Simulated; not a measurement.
CH2Si, SMILES `C=[Si]` (lower singlet) (charge 0, multiplicity 1). This singlet lies 1.70 eV below the relaxed triplet at the level composite: frozen-core CCSD(T) with HF/cc-pVQZ and the correlation energy extrapolated as X^-3 from cc-pVTZ and cc-pVQZ, plus CCSDT(Q) minus CCSD(T) in cc-pVDZ.

Cartesian coordinates (Å):
SMILES: C=[Si]
```xyz
4

C     -0.1253     0.0017     0.0053
Si     1.5791    -0.0146    -0.0663
H     -0.7203     0.9136     0.0151
H     -0.7335    -0.9007     0.0460
```
Charge 0, spin multiplicity 1.

Frozen-core energies in 6-31g from the program at a geometry from B3LYP-D3(BJ)/def2-TZVP; the HF reference has <S^2> = 0.00 (restricted, and unstable towards unrestricted orbitals) and the T1 diagnostic is 0.014.

```tsv
level	energy (Ha)
HF	-327.82273
MP2	-327.96112
CCSD	-327.98287
```

Question: Estimate the energies of CCSD(T), CCSDT, CCSDT(Q) and CCSDTQ, and give each level's difference from CCSDTQ.

Answer: 
```
level     energy (Ha)  difference from CCSDTQ (mHa)
--------  -----------  ----------------------------
MP2        -327.96112                         27.64
CCSD       -327.98287                          5.88
CCSD(T)    -327.98778                          0.97
CCSDT      -327.98824                          0.51
CCSDT(Q)   -327.98876                         -0.01
CCSDTQ     -327.98875                          0.00
```
